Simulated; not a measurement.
Consider the hydrogenolysis of a Zn–N bond: `C[O][Zn][NH2]` + H₂ → `C[O][ZnH]` + NH₃.

Gas-phase electronic energies from the program, PBE0-D4/def2-TZVP geometries. CBS: MP2 limit from def2 TZ/QZ plus the TZ coupled-cluster correction, frozen cores. This one scheme is used for every species. DFT in def2-TZVPP. Scalar relativity is left out up to krypton. One conformer a species, not always the lowest.

```tsv
species	BLYP-D4 energy (Eh)
`C[O][Zn][NH2]`	-1950.61583
H₂	-1.16977
`C[O][ZnH]`	-1895.22885
NH₃	-56.56219
```

Q: Work out ΔE.

A: ΔE = (-1895.22885) + (-56.56219) − (-1950.61583) − (-1.16977) = -0.00544 Eh = -14.3 kJ/mol. CCSD(T)/CBS gives -10.9 kJ/mol.

Q: What do rigid-rotor, harmonic-oscillator terms from PBE0-D4/def2-TZVP frequencies (298.15 K, 1 bar) make of the CCSD(T)/CBS value? (Best estimate.)

A: Computed: ΔZPE = +15.1 kJ/mol, ΔH = +0.5 kJ/mol, ΔS = 20 J/(mol·K), ΔG = -5.5 kJ/mol.

Largest T1 diagnostic among the species: 0.017.

At CCSD(T), def2-SVP lies −16.9 kJ/mol from the extrapolated value and def2-TZVPP −4.3 kJ/mol. In def2-TZVPP, CCSD(T) changes the Hartree–Fock value by +21.8 kJ/mol (the triples alone add +4.2 kJ/mol) and MP2 changes it by +30.8 kJ/mol. The D4 term adds +3.5 kJ/mol with B3LYP and +1.9 kJ/mol with PBE0; it sums over pairs of atoms, weighted by their polarisabilities, and B3LYP, whose exchange is more repulsive, gets the larger term.

B3LYP here is the variant with VWN-RPA as its local correlation; programs differ in this.

Wall-clock times of runs on species here (2 to 9 atoms): CCSD(T)/def2-SVP single point (2 runs), 0.1 to 0.51 s each on 2 threads; PBE0-D4/def2-TZVP vibrational analysis (4 runs), 0.15 to 59 s each on 2 to 4 threads. They ran on AMD EPYC 7R13 or AMD EPYC 9R45 (where recorded). Some hosts were shared, so the times are rough. The program was a development build.
